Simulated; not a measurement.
Isoelectronic series with 75 electrons, each ion in its NIST ground configuration. All-electron calculation, Dirac Kohn-Sham, PBE, spin-unpolarised, spherical densities, finite nucleus; open shells fill j = l - 1/2 first; Fermi nuclear charge, rms radius of each element as measured or else 0.836 A^(1/3) + 0.57 fm. Program: a radial shooting solver on a logarithmic mesh with Libxc functionals. Total energies (hartree) and orbital eigenvalues (eV):

ion	configuration	E (hartree)	5d5/2	5d3/2
Re	[Xe] 4f14 5d5 6s2	-16715.0202	-4.8083	-5.6761
Ir2+	[Xe] 4f14 5d7	-17853.5970	-23.7261	-25.0360
Au4+	[Xe] 4f14 5d7	-19039.7597	-53.9661	-55.9563
Tl6+	[Xe] 4f14 5d7	-20274.1440	-90.9098	-93.6970
Bi8+	[Xe] 4f14 5d7	-21557.7125	-133.6884	-137.4001
At10+	[Xe] 4f14 5d7	-22891.6474	-181.8672	-186.6425
Fr12+	[Xe] 4f14 5d7	-24276.7752	-235.1908	-241.1806
Ac14+	[Xe] 4f14 5d7	-25715.3080	-293.4918	-300.8596
Pa16+	[Xe] 4f14 5d7	-27208.1452	-356.6553	-365.5776
Np18+	[Xe] 4f14 5d7	-28757.0433	-424.5972	-435.2643

Cost: 10 timed runs behind this took 0.22 to 0.24 s of wall time each (median 0.23 s), on one thread (processor not recorded).
